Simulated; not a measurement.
Results of a calculation; reference values are marked as such.
Li+, configuration [He].

Code: a radial shooting solver on a logarithmic mesh with Libxc functionals. Model: Dirac Kohn-Sham, LDA (Slater exchange, Perdew-Wang correlation), spin-unpolarised, spherical densities, finite nucleus; Fermi nuclear charge, rms radius 2.444 fm.

Energy parts (hartree):
total: -7.14295
kinetic: 7.05861
electron-nucleus: -15.91557
Hartree: 3.24411
exchange-correlation: -1.53010

Orbitals (lengths in bohr, moments of r in powers of bohr):
| orbital | occ. | eigenvalue (hartree) | <1/r> | small-component weight |
|---|---|---|---|---|
| 1s1/2 | 2 | -2.19012 | 2.653 | 9.39e-05 |
| 2s1/2 | 0 | -0.23996 | 0.4413 | 1.02e-05 |
| 2p1/2 | 0 | -0.16797 | 0.3693 | 7.35e-06 |
| 2p3/2 | 0 | -0.16795 | 0.3693 | 7.35e-06 |

The highest occupied level is 1s1/2 at -59.596 eV. The electron density at the nucleus is 13.49 e/bohr^3. The density falls to 0.001 e/bohr^3 at r = 1.86 bohr. For comparison, the ionisation energy in NIST's Atomic Spectra Database is 75.640 eV (theoretical). In exact Kohn-Sham theory the highest level is minus the ionisation energy, but local and semilocal functionals leave it too shallow, through self-interaction and a potential that decays too fast; potentials with the right tail come closer.

Run time: the calculation behind this took 0.03 s of wall time on one thread (processor not recorded).
